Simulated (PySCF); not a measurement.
Atom-mapped SMILES (the numbers label the heavy atoms): `[SiH3:1][S:2][SiH2:3][SiH2:4][GeH3:5]` (H(Xn): hydrogen on atom n).

Theoretical values (PySCF): coordinates at the PBE0-D3(BJ)/def2-SVP level, GIAO HF/pcSseg-1 shieldings. No solvent, non-relativistic Hamiltonian, a single conformation, rapidly exchanging positions averaged.

Chemical shifts δ = σref − σ; TMS for ¹H (31.69 ppm) and ²⁹Si (393.43 ppm); CS2 for ³³S (513.52 ppm); ⁷³Ge (1497.88 ppm) vs GeMe4, all at this level.

```json
{"atoms": "H(Ge5)", "nucleus": "¹H", "count": "3", "δ (ppm)": "3.43"}
{"atoms": "Si1", "nucleus": "²⁹Si", "count": "1", "δ (ppm)": "?"}
{"atoms": "H(Si4)", "nucleus": "¹H", "count": "2", "δ (ppm)": "?"}
{"atoms": "H(Si3)", "nucleus": "¹H", "count": "2", "δ (ppm)": "4.44"}
{"atoms": "H(Si1)", "nucleus": "¹H", "count": "3", "δ (ppm)": "4.19"}
{"atoms": "Ge5", "nucleus": "⁷³Ge", "count": "1", "δ (ppm)": "-293"}
{"atoms": "S2", "nucleus": "³³S", "count": "1", "δ (ppm)": "?"}
{"atoms": "Si3", "nucleus": "²⁹Si", "count": "1", "δ (ppm)": "-41.7"}
{"atoms": "Si4", "nucleus": "²⁹Si", "count": "1", "δ (ppm)": "-95.2"}
```

Question: Estimate the values marked ?.

Answer: 
- H(Si4): 3.31 ppm, hydrogen on a silicon bonded to Ge, Si
- Si1: -49.2 ppm, silicon bonded to S, 3 H
- S2: -376 ppm, sulfur bonded to 2 Si

Relativistic effects, spin–orbit coupling among them, are left out; they matter for Ge and for the light atoms bonded to it.

Cost: the HF/pcSseg-1 NMR shielding run behind this (15 atoms in its input) took 31 s (wall time) on one thread of Arm Neoverse N1, with a peak memory of 0.81 GiB. The host was shared, so the time is rough.
